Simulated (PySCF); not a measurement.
## Run times: actinium in dyall-v2z

Measured wall times of calculations with PySCF 2.14 in dyall-v2z, with two-component X2C-1e, run from one Python driver. Hardware: 4 threads of Neoverse-V2 on a shared host, 12 GiB allowed. The two-electron integrals over 250 functions were computed once and kept in memory (7.4 CPU seconds with the set-up); the times below exclude them.

Launch command (the driver calls PySCF for each step listed in the task file):

```bash
OMP_NUM_THREADS=4 python sorun2.py TASK.json OUT
```

```csv
species,step,iterations,wall time (s)
Ac²⁺ [Rn] 7s1,"GHF, spin-free",7,36
Ac²⁺ [Rn] 7s1,"GMP2 (27 electrons), spin-free",,25
Ac²⁺ [Rn] 7s1,"GMP2 (27 electrons), screened spin-orbit",,7.6
Ac³⁺ [Rn],"GHF, spin-free",6,32
Ac³⁺ [Rn],"GMP2 (26 electrons), spin-free",,7.2
Ac³⁺ [Rn],"GHF, screened spin-orbit",7,38
Ac³⁺ [Rn],"GMP2 (26 electrons), screened spin-orbit",,7.4
```

Question: Roughly how long does GHF, screened spin-orbit take for Ac²⁺ [Rn] 7s1 here?

Answer: About 52 s.

Peak memory of the process: 4.8 GiB. Times on a shared host vary from run to run.
